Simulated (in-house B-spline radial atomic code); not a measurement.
How numerical settings move a run on Es, [Rn] 5f11 7s2. Computed with a B-spline radial code for spherical atoms: Dirac-Hartree-Fock, average of configuration, Fermi nucleus of rms radius 5.85048 fm.

Command:
```bash
python run_scf.py task.json out
```
Settings of the sound reference run:
```
Z                99
electrons        99
configuration    [Rn] 5f11 7s2
hamiltonian      dirac
method           hf
spin_polarised   False
nucleus          fermi
rms_radius       5.850477
mass_number      252
atomic_mass      252.083
speed_of_light   137.036
knot_spacing     0.22
spline_order     8
gauss_points     12
box_radius       50
max_iterations   70
damping          0.5
damped_steps     3
diis_vectors     10
tolerance        1e-08
start            Thomas-Fermi
```

Run time, properties included: 3.6 s on 1 thread of Arm Neoverse N1 (shared host).

It converges in 11 iterations to -33952.768028 hartree, with 7s1/2 at -5.47879 eV. The other runs change the listed settings, some to values that make no sense; their results aren't properties of the atom or ion. Radii are in bohr (the nuclear one in fm), a minus after a letter asks for a j subshell, and «unchanged» means within 1e-8 hartree. The run stops when the residual is below 10 × tolerance × max(1, Z/10), or a noise floor if that is larger, and the energy moves by less than 1e-8 × √|E| hartree; so very loose and very tight tolerances often act alike.

```tsv
changed settings	outcome
diis_vectors = 4	converged in 12 iterations, energy unchanged, 7s1/2 level +7.0e-06 eV
box_radius = 2	converged in 10 iterations, energy +2.59e+01 hartree from the reference, 7s1/2 level +2.0e+02 eV (the program warns: 7s1/2 has a positive eigenvalue: unbound, held by the box; 6p1/2 has a positive eigenvalue: unbound, held by the box)
knot_spacing = 0.75	converged in 11 iterations, energy +5.87e+01 hartree from the reference, 7s1/2 level +2.3e-01 eV
box_radius = 200	converged in 11 iterations, energy unchanged
knot_spacing = 1	converged in 11 iterations, energy +1.05e+03 hartree from the reference, 7s1/2 level +1.9e-01 eV (the program warns: 5s1/2 reaches the box edge; 5p1/2 reaches the box edge)
knot_spacing = 0.3, spline_order = 7, first_knot = 0.000101, max_iterations = 75	converged in 11 iterations, energy +5.67e-04 hartree from the reference, 7s1/2 level +8.6e-06 eV
spline_order = 4, max_iterations = 50, start = bare nucleus	converged in 16 iterations, energy +3.43e-02 hartree from the reference, 7s1/2 level +3.6e-04 eV
box_radius = 3	converged in 10 iterations, energy +3.77e+00 hartree from the reference, 7s1/2 level +4.4e+01 eV (the program warns: 7s1/2 has a positive eigenvalue: unbound, held by the box; 5f5/2 has a positive eigenvalue: unbound, held by the box)
box_radius = 15	converged in 11 iterations, energy +2.46e-05 hartree from the reference, 7s1/2 level +1.6e-03 eV (the program warns: 7s1/2 reaches the box edge)
box_radius = 7.5	converged in 11 iterations, energy +3.10e-02 hartree from the reference, 7s1/2 level +7.3e-01 eV (the program warns: 7s1/2 reaches the box edge; 6p1/2 reaches the box edge)
knot_spacing = 0.1	converged in 11 iterations, energy +2.67e-07 hartree from the reference
spline_order = 4, max_iterations = 100, diis_vectors = 1, tolerance = 1e-06	not converged after 100 iterations, last residual 2.6e+00, last energy +4.85e+02 hartree from the reference
knot_spacing = 0.15	converged in 11 iterations, energy -4.55e-07 hartree from the reference
knot_spacing = 0.55	converged in 11 iterations, energy +7.38e+00 hartree from the reference, 7s1/2 level +2.4e-02 eV
method = r2scan	stopped with error: meta-GGAs are not served with the Dirac Hamiltonian
gauss_points = 3, max_iterations = 100, damped_steps = 1	converged in 10 iterations, energy +4.53e-02 hartree from the reference, 7s1/2 level -6.2e-05 eV
knot_spacing = 0.4	converged in 11 iterations, energy +5.00e-02 hartree from the reference, 7s1/2 level +3.5e-04 eV
box_radius = 10	converged in 11 iterations, energy +3.31e-03 hartree from the reference, 7s1/2 level +1.1e-01 eV (the program warns: 7s1/2 reaches the box edge; 5f7/2 reaches the box edge)
```

**Question.** What happens with electrons = 100, configuration = [Rn] 5f11 7s2 8s-1, max_iterations = 100?

**Answer.** Stopped with error: j subshells need the Dirac Hamiltonian and l > 0.

**Question.** What happens with box_radius = 5?

**Answer.** Converged in 11 iterations, energy +3.08e-01 hartree from the reference, 7s1/2 level +5.1e+00 eV (the program warns: 7s1/2 reaches the box edge; 6s1/2 reaches the box edge).

**Question.** What happens with electrons = 100, configuration = [Rn] 5f11 7s2 8p-1, max_iterations = 75?

**Answer.** Converged in 12 iterations to -33952.7581 hartree, a different physical problem (warning: 8p1/2 has a positive eigenvalue: unbound, held by the box).

**Question.** What happens with diis_vectors = 2?

**Answer.** Converged in 13 iterations, energy unchanged, 7s1/2 level -7.4e-06 eV.
